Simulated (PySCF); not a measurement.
Ga(OCMe2)Et3: computed shieldings and shifts

Ga(OCMe2)Et3, C9H21GaO, point group C1.

Bonds: Ga1-O2, Ga1-C12, Ga1-C19, Ga1-C26, O2-C3, C3-C4, C3-C5, C12-C13, C19-C20, C26-C27. C4 carries H6, H7, H8; C5 carries H9, H10, H11; C12 carries H14, H15; C13 carries H16, H17, H18; C19 carries H21, H22; C20 carries H23, H24, H25; C26 carries H28, H29; C27 carries H30, H31, H32.

GIAO calculations in PySCF on the PBE0-D3(BJ)/def2-SVP structure: isolated species, non-relativistic, equivalent atoms averaged; basis pcSseg-1 (pcSseg-2 on Ga).

**Question.** Give the isotropic shieldings (ppm) with B3LYP, PBE, PBE0.

**Answer.** 
```
                              atoms                           environment   B3LYP     PBE    PBE0
                                Ga1                   Ga bonded to 3 C, O    1275    1230    1308
                                 O2                oxygen bonded to C, Ga  -253.8  -254.6  -250.6
                                 C3               carbon bonded to 2 C, O   -47.7   -41.2   -41.2
                              C4/C5               carbon bonded to C, 3 H   147.5   147.9   152.6
                        C13/C20/C27               carbon bonded to C, 3 H   166.5   167.4   172.4
                        C12/C19/C26           carbon bonded to C, Ga, 2 H   173.7   173.8   180.7
                H6/H7/H8/H9/H10/H11      hydrogen on a carbon bonded to C   29.04   28.83   28.91
H16/H17/H18/H23/H24/H25/H30/H31/H32      hydrogen on a carbon bonded to C   30.27   30.06   30.19
            H14/H15/H21/H22/H28/H29  hydrogen on a carbon bonded to C, Ga   31.08   30.74   31.02
                 HOMO–LUMO gap (eV)                                     –    4.06    2.28    4.55
```

**Question.** And the chemical shifts, against references computed in the same way?

**Answer.** 
| atoms | nucleus, reference | B3LYP | PBE | PBE0 |
| --- | --- | --- | --- | --- |
| Ga1 | 71Ga, [Ga(H2O)6]3+ | 524 | 517 | 509 |
| O2 | 17O, H2O | 587.9 | 589.2 | 585.2 |
| C3 | 13C, TMS | 226.9 | 221.3 | 225.6 |
| C4/C5 | 13C, TMS | 31.8 | 32.1 | 31.9 |
| C13/C20/C27 | 13C, TMS | 12.8 | 12.6 | 12.0 |
| C12/C19/C26 | 13C, TMS | 5.5 | 6.3 | 3.7 |
| H6/H7/H8/H9/H10/H11 | 1H, TMS | 2.34 | 2.37 | 2.36 |
| H16/H17/H18/H23/H24/H25/H30/H31/H32 | 1H, TMS | 1.11 | 1.13 | 1.07 |
| H14/H15/H21/H22/H28/H29 | 1H, TMS | 0.30 | 0.45 | 0.25 |

**Question.** Which part of the shielding of Ga1 depends on the functional?

**Answer.** Diamagnetic: B3LYP 2648, PBE 2648, PBE0 2648 ppm; paramagnetic: B3LYP -1373, PBE -1418, PBE0 -1340 ppm. The diamagnetic part, set mainly by inner electrons, hardly moves; the paramagnetic part goes with low-lying magnetically allowed excitations and carries the spread.

Relativistic effects, spin–orbit coupling among them, are left out; they matter for Ga and for the light atoms bonded to it. Unscaled 17O shifts of doubly bonded oxygen tend to come out too high, by tens of ppm or more. Experimental scales use liquid or dissolved standards, which lie at an offset from isolated H2O (liquid H2O: subtract about 36 ppm).

Wall times with 32 atoms in the input: B3LYP/pcSseg-1 Ga:pcSseg-2 NMR shielding, 50 s; PBE/pcSseg-1 Ga:pcSseg-2 NMR shielding, 69 s; PBE0/pcSseg-1 Ga:pcSseg-2 NMR shielding, 71 s. They ran on 2 threads of AMD EPYC 9R45. This isn't a like-for-like benchmark. The hosts were shared, so the times are rough.
